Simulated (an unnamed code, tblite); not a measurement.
Species of one formula, Ga3N3H12 (singlet), each relaxed with PBE0-D4/def2-SVP in the unnamed code.

The xTB rows come from tblite. LC-ωPBE has ω = 0.4 bohr⁻¹. HSE06 is defined as in plane-wave codes, on full-range PBE exchange. Correlated methods freeze 30 core orbitals; core or outer-core shells of Ga are correlated, in sets that lack core-valence functions.

Other spin states weren't relaxed.

A: Ga₃N₃H₁₂, a cluster cut from zinc blende GaN (hydrogen-capped)

```xyz
18

Ga    1.747    0.340    0.997
Ga    0.036    0.059   -2.039
Ga   -1.744    0.486    0.939
N    -0.034   -0.089    1.821
N    -1.559   -0.338   -0.884
N     1.554   -0.466   -0.833
H     2.819   -0.536    1.762
H     1.842    1.898    0.832
H     0.012   -0.996   -3.216
H     0.103    1.612   -2.254
H    -2.911   -0.294    1.668
H    -1.702    2.046    0.771
H    -0.079   -1.081    2.062
H    -0.029    0.382    2.729
H    -1.710   -1.347   -0.830
H    -2.366    0.001   -1.414
H     1.621   -1.484   -0.777
H     2.402   -0.194   -1.336
```

B: Ga₃N₃H₁₂ (started as a model of: (H2Ga-mu-NH2)3)

```xyz
18

Ga   -0.459   -1.606   -1.234
Ga    1.079    1.375   -0.777
Ga   -0.710   -0.059    1.768
N    -0.452    0.370   -1.593
N     0.443    1.458    1.129
N     0.096   -1.550    0.697
H    -1.942   -2.135   -1.253
H     0.706   -2.221   -2.095
H     2.333    0.420   -0.772
H     1.094    2.838   -1.362
H    -0.409   -0.311    3.295
H    -2.152    0.222    1.197
H    -0.419    0.512   -2.604
H    -1.342    0.778   -1.299
H    -0.071    2.329    1.274
H     1.262    1.538    1.734
H     1.116   -1.524    0.763
H    -0.173   -2.434    1.132
```

**Question.** Estimate which lies lowest at each level, and how far above it the others are (kJ/mol).

**Answer.** 
```tsv
level	A	B
GFN1-xTB	0.0	9.4
GFN2-xTB	0.7	0.0
HF/STO-3G	9.5	0.0
HF/def2-TZVP	8.9	0.0
PBE-D4/def2-SVP	11.8	0.0
PBE-D4/def2-TZVP	12.4	0.0
r2SCAN-D4/def2-TZVP	13.4	0.0
PBE0-D4/def2-SVP	12.7	0.0
PBE0-D4/def2-TZVP	13.3	0.0
r2SCAN0-D4/def2-TZVP	13.9	0.0
HSE06-D4/def2-TZVP	13.0	0.0
LC-ωPBE/def2-TZVP	13.2	0.0
RPA@PBE/def2-TZVP	13.6	0.0
MP2/def2-TZVP	14.9	0.0
```
Point groups (tolerance 0.1 Å): A C3v, B not assigned. A and B have the same bonds, so they are conformers or stereoisomers.

Time and hardware: timed runs behind this (inputs of 18 atoms), on Arm Neoverse V2. Of these: PBE0-D4/def2-SVP single point in the unnamed code (2 runs), 5.5 to 6 s each on 4 threads; PBE-D4/def2-TZVP single point in the unnamed code (2 runs), 6.5 to 7 s each on 4 threads; r2SCAN-D4/def2-TZVP single point in the unnamed code (2 runs), 12 to 13 s each on 4 threads; MP2/def2-TZVP single point in the unnamed code (2 runs), 12 to 13 s each on 4 threads; r2SCAN0-D4/def2-TZVP single point in the unnamed code (2 runs), 18 to 19 s each on 4 threads. The hosts were shared, and the unnamed code was a development build.
